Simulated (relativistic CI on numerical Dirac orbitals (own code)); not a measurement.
# Calculated levels, Cf⁵⁺

Calculated at this level of theory: Dirac-Coulomb-Breit CI, KLI orbitals optimised for each configuration, model QED, valence Slater integrals scaled by 0.75 (own radial code, finite nucleus).

Configurations in the expansion (outside the closed core [Rn]): 5f7.

The lowest level is 5f7 8S°_7/2, with 67 % of that term; Hund's rules for 5f7 give 8S° with J = 7/2, in agreement.

```tsv
No.	Configuration	Term	J	E (cm⁻¹)	%	Landé g	jj configuration (%)
1	5f7	8S°	7/2	0.0	67	1.880	5f5/2^5 5f7/2^2 (33)
2	5f7	4D°	7/2	16370.6	14	1.210	5f7/2 (71)
3	5f7	6P°	5/2	22178.5	36	1.571	5f5/2^5 5f7/2^2 (62)
4	5f7	6I°	7/2	23368.6	33	0.974	5f5/2^5 5f7/2^2 (62)
5	5f7	6I°	9/2	24258.4	35	1.049	5f5/2^5 5f7/2^2 (79)
6	5f7	6P°	3/2	25484.7	52	2.074	5f5/2^4 5f7/2^3 (44)
7	5f7	6I°	17/2	26530.7	53	1.210	5f5/2^5 5f7/2^2 (59)
8	5f7	6I°	11/2	27568.2	56	1.071	5f5/2^5 5f7/2^2 (45)
9	5f7	6I°	13/2	28834.6	60	1.141	5f5/2^5 5f7/2^2 (41)
10	5f7	6I°	15/2	29540.9	69	1.200	5f5/2^4 5f7/2^3 (50)
11	5f7	6D°	9/2	29573.4	33	1.259	5f5/2^4 5f7/2^3 (64)
12	5f7	4D°	7/2	31787.1	24	1.382	5f5/2^5 5f7/2^2 (51)
13	5f7	4G°	5/2	33864.6	22	1.001	5f5/2^5 5f7/2^2 (49)
14	5f7	6I°	7/2	34887.7	26	1.065	5f5/2^4 5f7/2^3 (47)
15	5f7	6G°	11/2	35886.2	31	1.278	5f5/2^4 5f7/2^3 (45)
16	5f7	6P°	5/2	35921.9	33	1.534	5f5/2^4 5f7/2^3 (43)
17	5f7	6D°	1/2	35995.9	87	3.053	5f5/2^4 5f7/2^3 (54)
18	5f7	4F°	9/2	36551.3	17	1.244	5f5/2^5 5f7/2^2 (52)
19	5f7	6D°	3/2	36762.6	47	1.821	5f5/2^4 5f7/2^3 (54)
20	5f7	4N°	17/2	37061.6	30	1.011	5f5/2^4 5f7/2^3 (56)
21	5f7	6G°	3/2	37653.7	32	0.619	5f5/2^4 5f7/2^3 (59)
22	5f7	4H°	13/2	39183.4	18	1.081	5f5/2^5 5f7/2^2 (54)
23	5f7	4G°	11/2	39252.5	23	1.128	5f5/2^5 5f7/2^2 (51)
24	5f7	6G°	13/2	40257.4	43	1.273	5f5/2^4 5f7/2^3 (41)
25	5f7	4F°	7/2	41357.6	21	1.055	5f5/2^4 5f7/2^3 (46)
26	5f7	4G°	9/2	41365.6	22	1.169	5f5/2^4 5f7/2^3 (44)
27	5f7	4D°	1/2	41689.8	50	-0.221	5f5/2^4 5f7/2^3 (46)
28	5f7	6G°	7/2	42515.9	28	1.218	5f5/2^4 5f7/2^3 (54)
29	5f7	4N°	19/2	42933.5	46	1.038	5f5/2^4 5f7/2^3 (93)
30	5f7	4L°	13/2	43716.9	33	1.032	5f5/2^4 5f7/2^3 (85)
31	5f7	4I°	15/2	43727.3	26	1.134	5f5/2^5 5f7/2^2 (56)
32	5f7	4N°	23/2	43780.2	55	1.078	5f5/2^4 5f7/2^3 (90)
33	5f7	6G°	5/2	44707.1	27	0.801	5f5/2^4 5f7/2^3 (65)
34	5f7	4G°	9/2	44769.5	21	1.057	5f5/2^4 5f7/2^3 (48)
35	5f7	4K°	11/2	45145.4	33	1.018	5f5/2^4 5f7/2^3 (82)
36	5f7	4L°	15/2	45393.9	51	1.039	5f5/2^4 5f7/2^3 (79)
37	5f7	4N°	21/2	45906.7	64	1.055	5f5/2^4 5f7/2^3 (74)
38	5f7	4H°	7/2	46067.4	32	1.030	5f5/2^4 5f7/2^3 (59)
39	5f7	6F°	5/2	46184.0	26	1.069	5f5/2^4 5f7/2^3 (51)
40	5f7	4H°	11/2	46872.7	30	1.138	5f5/2^4 5f7/2^3 (82)
41	5f7	6G°	3/2	46970.0	28	0.794	5f5/2^4 5f7/2^3 (48)
42	5f7	4H°	9/2	47447.9	27	1.044	5f5/2^4 5f7/2^3 (68)
43	5f7	4F°	5/2	48012.0	22	0.989	5f5/2^3 5f7/2^4 (43)
44	5f7	4N°	17/2	48116.7	33	1.032	5f5/2^3 5f7/2^4 (60)
45	5f7	2P°	3/2	48301.5	17	1.426	5f5/2^5 5f7/2^2 (39)
```

Energies count from the lowest computed level; ° marks odd parity. Filled j subshells are mostly left out of the jj labels.

The mean weight of the leading LS term, summed over parents, in these 45 levels is 36 %, and that of the leading jj configuration (from the same eigenvectors) 57 %, so jj coupling describes them better and the LS labels are nominal.

One configuration and one scale for all Slater integrals: terms of lower spin can come out thousands of cm⁻¹ low, and their order can be wrong.

LS names give the leading component of a level, which can be under half, so a name can repeat, a term be missing and a line seem to break the LS rules.

The run behind this took 0.22 s on one thread (processor not recorded).
